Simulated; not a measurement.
Problem. Coulomb parameter of the 4d shell of the silver ion Ag3+ in the model configuration [Kr] 4d6 5p2, as a second difference U = [E(n + 0.5) + E(n - 0.5) - 2 E(n)] / (0.5)^2 with all orbitals relaxed. "Bare": the charge of the atom changes with n. "Screened": the 5p shell takes up the change at fixed total charge, which measures U(4d,4d) + U(5p,5p) - 2 U(4d,5p). Calculated with a radial shooting solver on a logarithmic mesh with Libxc functionals: scalar-relativistic Kohn-Sham, PBE, spin-unpolarised, spherical densities, point nucleus. Estimate both.

Solution. U(bare) = 16.001 eV, U(screened by 5p) = 3.615 eV, against the Slater integral F0(4d,4d) = 20.863 eV with frozen orbitals.

Cost: 5 timed runs behind this took 0.16 to 0.17 s of wall time each (median 0.16 s), on one thread (processor not recorded).
